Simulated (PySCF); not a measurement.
Mean polarisability (bohr³) of eight silicon and germanium compounds: PBE beside PBE0, computed with PySCF for isolated molecules in the bases named; differences from unrounded values. The eight are the first of their class met in an unordered collection, after screening for sound electronic states; none was chosen by its value. Each molecule has one DFT geometry for both levels.

```tsv
molecule	basis	PBE0	PBE	difference
BrH4NO2Si, SMILES [Si](O)(O)(Br)N	def2-TZVP	55.7	58.4	2.7
Ge(F)2(SH)2 (F₂GeH₂S₂), SMILES [F][Ge]([F])([SH])[SH]	def2-TZVP	63.0	65.5	2.5
3-silylprop-2-yn-1-amine (C3H7NSi), SMILES NCC#C[SiH3]	def2-TZVP	71.9	75.1	3.2
C2H9FSi3, SMILES F[C@H]1C[SiH2][Si@@H]1[SiH3]	def2-TZVP	112.1	116.5	4.4
C4H9NSi, SMILES C=C1[SiH2]N[C@H]1C	def2-TZVP	80.3	83.2	2.9
B(F)(OH)(OSiH3) (BFH4O2Si), SMILES OB(F)O[SiH3]	def2-TZVP	44.9	47.1	2.3
2,2-difluoro-1-silylethanone (C2H4F2OSi), SMILES O=C(C(F)F)[SiH3]	def2-TZVP	54.9	58.0	3.0
C2H10O2Si2, SMILES O(C)[Si@@]([SiH3])(C)O	def2-TZVP	85.9	89.8	3.9
```

PBE lies below PBE0 in 0 and above it in 8 of the eight; the mean signed difference is 3.1 and the largest 4.4 bohr³.
